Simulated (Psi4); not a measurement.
The Psi4 input:
```
memory 2 GB

molecule mol {
2 2
C    -0.703286    0.486303   -0.882525
C     0.073870   -0.400290   -0.180430
C     0.638166   -0.133428    1.041582
H    -1.125091    0.233430   -1.837728
H    -0.912711    1.466713   -0.491781
H     0.253625   -1.374346   -0.619483
H     1.240627   -0.859497    1.555529
H     0.491049    0.818197    1.521698
}

set {
  basis sto-3g
  reference uks
}

energy('m06-2x')
print_variables()
```

Question: What is the computed nuclear repulsion energy (M06-2X/STO-3G (Psi4))?

Answer: 65.4961 Eh

Question: Estimate the total energy that M06-2X/STO-3G returns for this input.

Answer: -114.863686 Ha

Question: Predict the number of basis functions from M06-2X/STO-3G.

Answer: 20

Question: Give the <S^2> at the level M06-2X/STO-3G.

Answer: 0.752

These values belong to the state on which the SCF converged, which isn't shown to be the lowest.
